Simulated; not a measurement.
Two isomers of C3H7B2F: A = `BBC(F)C=C`, B = `C=CBB(C)F`.

Calculated with an electronic-structure code (gas phase, PBE0-D4/def2-TZVP geometries, no zero-point term in ΔE). CBS: MP2 limit from def2 TZ/QZ plus the TZ coupled-cluster correction, frozen cores. DFT in def2-TZVPP. B3LYP here is the variant with VWN-RPA as its local correlation; programs differ in this. Each species was taken in one conformer, which may not be the lowest.

(1) Which isomer does CCSD(T)/CBS put lower? Give the gap. (An estimate is asked.)

(2) Give E(B) − E(A) in kJ/mol with CCSD(T)/def2-TZVPP, B3LYP-D4, CCSD/def2-TZVPP, PBE-D4, B3LYP, r2SCAN-D4, ωB97M-V. (Best estimate.)

Largest T1 diagnostic: 0.012.

Results:

(1) Computed: B, by 280.9 kJ/mol.

(2) The calculation gave: CCSD(T)/def2-TZVPP -280.5, B3LYP-D4 -275.8, CCSD/def2-TZVPP -281.8, PBE-D4 -267.4, B3LYP -280.9, r2SCAN-D4 -272.8, ωB97M-V -275.4. None reverses the order clearly.

The D4 term adds +5.1 kJ/mol with B3LYP and +2.6 kJ/mol with PBE0; it sums over pairs of atoms, weighted by their polarisabilities, and B3LYP, whose exchange is more repulsive, gets the larger term. From PBE to PBE0 (25 % exact exchange), in def2-TZVPP and without D4, E(B) − E(A) moves by −4.8 kJ/mol.

Wall-clock times of runs on species here (13 atoms): PBE-D4/def2-TZVPP single point (2 runs), 1.4 to 2.9 s each; CCSD(T)/def2-TZVPP single point (2 runs), 87 s to 5 min each. They ran on 4 threads of AMD EPYC 9R45 or Arm Neoverse V1. The hosts were shared with other jobs. The program was a development build.
